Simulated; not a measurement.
Coupled-cluster diagnostics for tetramethylammonium bromide (C4H12BrN).

Geometry of the singlet (B3LYP-D4/def2-SVP):

```xyz
18

C     0.181    1.021   -1.359
N     0.023    0.131   -0.174
C    -1.437   -0.135    0.084
C     0.621    0.782    1.046
C     0.721   -1.183   -0.416
H    -0.328    1.974   -1.164
H     1.249    1.199   -1.536
H    -0.265    0.534   -2.237
H    -1.861   -0.622   -0.804
H    -1.491   -0.797    0.973
H    -1.936    0.826    0.266
H     1.686    0.965    0.852
H     0.097    1.730    1.223
H     0.477    0.075    1.890
H     1.786   -0.980   -0.588
H     0.274   -1.653   -1.301
H     0.568   -1.800    0.494
Br   -0.366   -2.067    2.752
```

Correlated methods freeze 14 core orbitals; core or outer-core shells of Br are correlated, in sets that lack core-valence functions.

Q: Estimate the CCSD(T) correlation energy, the shares of MP2 and (T), T1 and the reference's ⟨S²⟩ for: charge 0, singlet, own geometry in def2-SVP; and the rough time on 4 threads of Arm Neoverse V2 on a shared host.

A: 
```csv
state,basis,correlation (eV),MP2 share (%),(T) share (%),T1,⟨S²⟩ (pure),wall time
"charge 0, singlet, own geometry",def2-SVP,-29.983,90.9,2.6,0.007,0.00 (0.00),69 s
```
Customary marks for T1 are 0.02 (closed shells), 0.045 (open shells) and about 0.05 (3d metals). T1 stays under 0.02 throughout.
